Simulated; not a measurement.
Program: an electronic-structure code. Geometries: PBE0-D4/def2-TZVP. ΔE: electronic, gas phase. CBS: MP2 limit from def2 TZ/QZ plus the TZ coupled-cluster correction, frozen cores. DFT in def2-TZVPP. B3LYP here is the variant with VWN-RPA as its local correlation; programs differ in this. For As outer-core shells are correlated without core-valence functions, which leaves a few kJ/mol of doubt a bond. Scalar relativity is left out up to krypton. One conformer a species, not always the lowest.

Consider the formal exchange of groups at the As–B bond: `B[AsH]C[SiH3]` + `N=CCF` → `[SiH3]C[AsH2]` + `BC(=N)CF`.

| level | ΔE (kJ/mol) | difference from CCSD(T)/CBS |
| --- | --- | --- |
| PBE-D4 | 36.6 | 1.7 |
| ωB97X-V | 28.8 | -6.1 |
| r2SCAN | 35.2 | 0.3 |
| B3LYP | 26.3 | -8.6 |
| HF/def2-TZVPP | 20.3 | -14.6 |
| MP2/def2-TZVPP | 36.0 | 1.1 |
| CCSD/def2-TZVPP | 31.5 | -3.4 |
| HF/def2-QZVPP | 19.8 | -15.1 |
| MP2/def2-QZVPP | 36.5 | 1.6 |
| CCSD/CBS(def2) | 32.8 | -2.1 |
| CCSD(T)/CBS | 34.9 | 0 |

Largest T1 diagnostic among the species: 0.014.

In def2-TZVPP, CCSD(T) changes the Hartree–Fock value by +13.3 kJ/mol (the triples alone add +2.1 kJ/mol) and MP2 changes it by +15.7 kJ/mol.

CCSD(T)/CBS has its own doubt, a few kJ/mol and more with outer-core shells, so smaller differences from it don't rank the levels.

Wall-clock times of runs on species here (8 to 12 atoms): PBE-D4/def2-TZVPP single point (4 runs), 2.1 to 3.7 s each on 2 to 4 threads; PBE0-D4/def2-TZVP vibrational analysis (3 runs), 74 s to 3.5 min each on 2 threads. They ran on Arm Neoverse V1 or Arm Neoverse V2. The hosts were shared, and the program was a development build.
